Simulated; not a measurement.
Values are calculated unless marked as measured or tabulated.
Trend from Ac2+ to Lr2+: ionisation energy by Delta-SCF between NIST ground configurations, and size. Code: a radial shooting solver on a logarithmic mesh with Libxc functionals. Model: Dirac Kohn-Sham, PBE, spin-unpolarised, spherical densities, finite nucleus; open shells fill j = l - 1/2 first; Fermi nuclear charge, rms radius of each element as measured or else 0.836 A^(1/3) + 0.57 fm.

species,configuration,configuration of the ion,IE (eV),NIST (eV),kind,-e(HOMO) (eV),r at 0.001 e/bohr^3 (bohr)
Ac2+,[Rn] 7s1,[Rn],17.490,17.44,semi-emp.,14.631 (7s1/2),4.54
Th2+,[Rn] 5f1 6d1,[Rn] 5f1,17.842,18.32,semi-emp.,13.725 (5f5/2),4.13
Pa2+,[Rn] 5f2 6d1,[Rn] 5f2,18.199,18.6,semi-emp.,14.247 (6d3/2),4.09
U2+,[Rn] 5f4,[Rn] 5f3,19.476,19.8,exp.,13.444 (5f5/2),3.85
Np2+,[Rn] 5f5,[Rn] 5f4,20.634,19.7,semi-emp.,14.398 (5f5/2),3.81
Pu2+,[Rn] 5f6,[Rn] 5f5,21.721,21.1,semi-emp.,15.289 (5f5/2),3.76
Am2+,[Rn] 5f7,[Rn] 5f6,21.591,21.7,semi-emp.,15.084 (5f7/2),3.72
Cm2+,[Rn] 5f8,[Rn] 5f7,22.530,20.1,semi-emp.,15.848 (5f7/2),3.68
Bk2+,[Rn] 5f9,[Rn] 5f8,23.422,21.6,semi-emp.,16.571 (5f7/2),3.64
Cf2+,[Rn] 5f10,[Rn] 5f9,24.270,22.4,semi-emp.,17.257 (5f7/2),3.60
Es2+,[Rn] 5f11,[Rn] 5f10,25.078,22.7,semi-emp.,17.908 (5f7/2),3.56
Fm2+,[Rn] 5f12,[Rn] 5f11,25.850,23.2,semi-emp.,18.527 (5f7/2),3.53
Md2+,[Rn] 5f13,[Rn] 5f12,26.587,24.3,semi-emp.,19.116 (5f7/2),3.49
No2+,[Rn] 5f14,[Rn] 5f13,27.292,25.8,semi-emp.,19.677 (5f7/2),3.46
Lr2+,[Rn] 5f14 7s1,[Rn] 5f14,21.827,21.80,theory,18.211 (7s1/2),4.03

Reference values: NIST Atomic Spectra Database (exp. = measured, semi-emp. = semi-empirical, theory = theoretical value adopted there). Spin polarisation and multiplet splitting are left out, so open shells lie too high by an amount that depends on their filling.

Beside tabulated values, note that spin-unpolarised runs miss the spin-polarisation part of the exchange energy of open shells.

Run times: 30 timed runs behind this took 0.16 to 0.18 s of wall time each (median 0.17 s), on one thread (processor not recorded).
